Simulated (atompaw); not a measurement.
**How hard is this fermium (Fm) PAW (atompaw) potential?**

atompaw 4.2.0.5 input, output lines left out:

```
Fm 100
GGA-PBE scalarrelativistic loggrid 2001 logderivrange -7 5 301
7 7 6 5 0 0
7 1 0
6 2 1
5 3 11
0 0 0
c
c
c
c
c
v
v
c
c
c
c
v
v
c
c
c
v
c
c
2
3.00 2.35 2.40 2.90
n
n
y
0.55
n
custom rrkj gramschmidtortho sinc
bessel
1.45
1.72
2.80
3.00
3.00
3.00
```

The pseudo-atom Hamiltonian at the reference potential is diagonalised in spherical Bessel functions j_l(qr) that vanish at 20 bohr, with q² up to the cutoff. All-electron valence levels (Ry): 6s -4.7281, 7s -0.3584, 6p -2.0726, 7p -0.0810, 6d -0.1178.

**Question.** How do the lowest levels (Ry) of each channel move with the cutoff, and are there ghosts?

**Answer.**

```
cutoff (Ry)     s #1     s #2     s #3     p #1     p #2    p #3     d #1    f #1  Σ f·Δε (mRy)
          8  -4.6291  -0.3371  -0.0050  -2.0623  -0.0809  0.0471  -0.1134  0.0950         306.9
         10  -4.6879  -0.3488  -0.0064  -2.0716  -0.0809  0.0471  -0.1172  0.0950         106.5
         15  -4.7221  -0.3569  -0.0074  -2.0724  -0.0809  0.0471  -0.1177  0.0950          16.6
         18  -4.7257  -0.3579  -0.0075  -2.0726  -0.0809  0.0471  -0.1178  0.0950           6.2
         25  -4.7269  -0.3582  -0.0075  -2.0726  -0.0809  0.0471  -0.1178  0.0950           3.0
         30  -4.7274  -0.3583  -0.0075  -2.0726  -0.0809  0.0471  -0.1178  0.0950           1.7
         40  -4.7279  -0.3584  -0.0075  -2.0726  -0.0809  0.0471  -0.1178  0.0950           0.6
         45  -4.7279  -0.3584  -0.0075  -2.0726  -0.0809  0.0471  -0.1178  0.0950           0.5
        400  -4.7282  -0.3584  -0.0075  -2.0726  -0.0809  0.0471  -0.1178  0.0950           0.0
```

Result: no extra level below or beside the all-electron valence levels (s, p, d, f tested); 10 mRy is reached at 18 Ry and 1 mRy at 35 Ry.

Run time: the atompaw run behind this needed 43 s of wall time on one thread (processor not recorded).
